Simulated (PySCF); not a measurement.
Members of one series of related molecules.

All values: PBE0/pcSseg-1 (PySCF) at GFN2-xTB geometries, gas phase, one conformer each.

(1) Rank by dipole moment, highest first.
A. `[CH3:1][CH2:2][C@@H:3]([CH3:4])[O:5][Si@@H:6]([PH2:7])[O:8][SiH3:9]` with C1–C2–C3–C4 175°, C2–C3–O5–Si6 149°, C3–O5–Si6–P7 -160°, O5–Si6–P7–H -77° and -170°, O5–Si6–O8–Si9 -51°
B. `[CH3:1][C@@H:2]1[CH2:3][Si@:4]([PH2:5])([O:6][SiH3:7])[O:8]1` with C3–Si4–P5–H 154° and -113°, C3–Si4–O6–Si7 159°
C. `[CH3:1][C@@H:2]([SiH3:3])[O:4][Si@@H:5]([PH2:6])[O:7][SiH3:8]` with C1–C2–O4–Si5 84°, C2–O4–Si5–P6 35°, O4–Si5–P6–H -89° and 177°, O4–Si5–O7–Si8 -26°
D. `[CH3:1][C@@H:2]1[CH2:3][SiH2:4][O:5][Si@@H:6]([PH2:7])[O:8]1` with O5–Si6–P7–H -75° and -168°, C1–C2–C3–Si4 -175°, C2–C3–Si4–O5 47°, C3–Si4–O5–Si6 -8°, Si4–O5–Si6–P7 -137°
E. `[CH3:1][C@@H:2]([CH:3]=[O:4])[O:5][Si@@H:6]([PH2:7])[O:8][SiH3:9]` with C1–C2–C3–O4 121°, C1–C2–O5–Si6 -139°, C2–O5–Si6–P7 -165°, O5–Si6–P7–H -170° and -77°, O5–Si6–O8–Si9 171°

(2) Rank by LUMO energy, highest first.
A. `CO[Si@H](P)OC(C)C`
B. `C[C@@H](C=O)O[Si@@H](P)O[SiH3]`
C. `CC[C@@H](C)O[Si@@H](P)O[SiH3]`
D. `C[C@@H]1C[SiH2]O[Si@@H](P)O1`

(3) Rank by the lowest IAO charge on any atom, highest value first.
A. `C[C@@H]1C[Si@](P)(O[SiH3])O1`
B. `O([SiH3])[Si@H](OC(C)C)P`
C. `CO[Si@H](P)OC(C)C`

## Answers

(1) E (3.09 D), D (2.28 D), B (1.66 D), A (1.41 D), C (1.10 D).

(2) A (0.65 eV), D (0.38 eV), C (0.12 eV), B (-1.19 eV).

(3) C (-0.652 e), A (-0.873 e), B (-0.888 e).

All values together:

| SMILES | change | formula | μ (D) | HOMO (eV) | LUMO (eV) | lowest IAO charge (e) | highest IAO charge (e) | lowest Hirshfeld charge (e) | highest Hirshfeld charge (e) |
| --- | --- | --- | --- | --- | --- | --- | --- | --- | --- |
| CC(C)O[Si@H](P)O[SiH3] | parent | C3H13O2PSi2 | 1.42 | -7.36 | 0.08 | -0.888 (O) | +1.164 (Si) | -0.304 (O) | +0.406 (Si) |
| C[C@@H]1C[Si@](P)(O[SiH3])O1 | ring closed by a new Si-C bond | C3H11O2PSi2 | 1.66 | -7.45 | 0.10 | -0.873 (O) | +1.265 (Si) | -0.301 (O) | +0.436 (Si) |
| C[C@@H]([SiH3])O[Si@@H](P)O[SiH3] | C replaced by Si | C2H13O2PSi3 | 1.10 | -7.33 | 0.19 | -0.883 (O) | +1.181 (Si) | -0.303 (O) | +0.412 (Si) |
| C[C@@H](C=O)O[Si@@H](P)O[SiH3] | CH2 replaced by C=O | C3H11O3PSi2 | 3.09 | -6.93 | -1.19 | -0.891 (O) | +1.164 (Si) | -0.308 (O) | +0.392 (Si) |
| CC[C@@H](C)O[Si@@H](P)O[SiH3] | CH2 inserted into a C-C bond | C4H15O2PSi2 | 1.41 | -7.36 | 0.12 | -0.888 (O) | +1.166 (Si) | -0.304 (O) | +0.409 (Si) |
| C[C@@H]1C[SiH2]O[Si@@H](P)O1 | ring closed by a new Si-C bond | C3H11O2PSi2 | 2.28 | -7.32 | 0.38 | -0.893 (O) | +1.165 (Si) | -0.316 (O) | +0.408 (Si) |
| CO[Si@H](P)OC(C)C | Si replaced by C | C4H13O2PSi | 1.61 | -7.20 | 0.65 | -0.652 (O) | +1.177 (Si) | -0.235 (O) | +0.400 (Si) |
| CC1(C)O[Si@@H](P)O[SiH2]1 | ring closed by a new Si-C bond | C3H11O2PSi2 | 1.39 | -7.49 | 0.19 | -0.891 (O) | +1.163 (Si) | -0.323 (O) | +0.407 (Si) |

Conformers: `[CH3:1][CH:2]([CH3:3])[O:4][Si@H:5]([PH2:6])[O:7][SiH3:8]` with C1–C2–O4–Si5 -141°, C2–O4–Si5–P6 163°, O4–Si5–P6–H 174° and 81°, O4–Si5–O7–Si8 55°; `[CH3:1][C@@H:2]1[CH2:3][Si@:4]([PH2:5])([O:6][SiH3:7])[O:8]1` with C3–Si4–P5–H 154° and -113°, C3–Si4–O6–Si7 159°; `[CH3:1][C@@H:2]([SiH3:3])[O:4][Si@@H:5]([PH2:6])[O:7][SiH3:8]` with C1–C2–O4–Si5 84°, C2–O4–Si5–P6 35°, O4–Si5–P6–H -89° and 177°, O4–Si5–O7–Si8 -26°; `[CH3:1][C@@H:2]([CH:3]=[O:4])[O:5][Si@@H:6]([PH2:7])[O:8][SiH3:9]` with C1–C2–C3–O4 121°, C1–C2–O5–Si6 -139°, C2–O5–Si6–P7 -165°, O5–Si6–P7–H -170° and -77°, O5–Si6–O8–Si9 171°; `[CH3:1][CH2:2][C@@H:3]([CH3:4])[O:5][Si@@H:6]([PH2:7])[O:8][SiH3:9]` with C1–C2–C3–C4 175°, C2–C3–O5–Si6 149°, C3–O5–Si6–P7 -160°, O5–Si6–P7–H -77° and -170°, O5–Si6–O8–Si9 -51°; `[CH3:1][C@@H:2]1[CH2:3][SiH2:4][O:5][Si@@H:6]([PH2:7])[O:8]1` with O5–Si6–P7–H -75° and -168°, C1–C2–C3–Si4 -175°, C2–C3–Si4–O5 47°, C3–Si4–O5–Si6 -8°, Si4–O5–Si6–P7 -137°; `[CH3:1][O:2][Si@H:3]([PH2:4])[O:5][CH:6]([CH3:7])[CH3:8]` with C1–O2–Si3–P4 -42°, O2–Si3–P4–H 180° and 87°, O2–Si3–O5–C6 -60°, Si3–O5–C6–C7 -100°; `[CH3:1][C:2]1([CH3:3])[O:4][Si@@H:5]([PH2:6])[O:7][SiH2:8]1` with O4–Si5–P6–H -80° and -173°, C1–C2–O4–Si5 -106°, C2–O4–Si5–P6 -129°, O4–Si5–O7–Si8 6°, Si5–O7–Si8–C2 1°.

Task: Give the shifts from the parent, `CC(C)O[Si@H](P)O[SiH3]`.

Result: 
```
                           SMILES  change in μ (D)  change in HOMO (eV)  change in LUMO (eV)
     C[C@@H]1C[Si@](P)(O[SiH3])O1            +0.24                -0.09                +0.02
C[C@@H]([SiH3])O[Si@@H](P)O[SiH3]            -0.32                +0.03                +0.11
   C[C@@H](C=O)O[Si@@H](P)O[SiH3]            +1.67                +0.43                -1.27
    CC[C@@H](C)O[Si@@H](P)O[SiH3]            -0.01                 0.00                +0.04
     C[C@@H]1C[SiH2]O[Si@@H](P)O1            +0.86                +0.04                +0.30
                CO[Si@H](P)OC(C)C            +0.19                +0.16                +0.57
        CC1(C)O[Si@@H](P)O[SiH2]1            -0.03                -0.13                +0.11
```

Run times: 8 timed runs behind this (PBE0/pcSseg-1 NMR shielding; inputs of 19 to 24 atoms) took 88 s to 3.1 min of wall time each (median 2.1 min), on one thread of Arm Neoverse V1 or Intel Xeon at 2.5 GHz. The hosts were shared, so the times are rough.
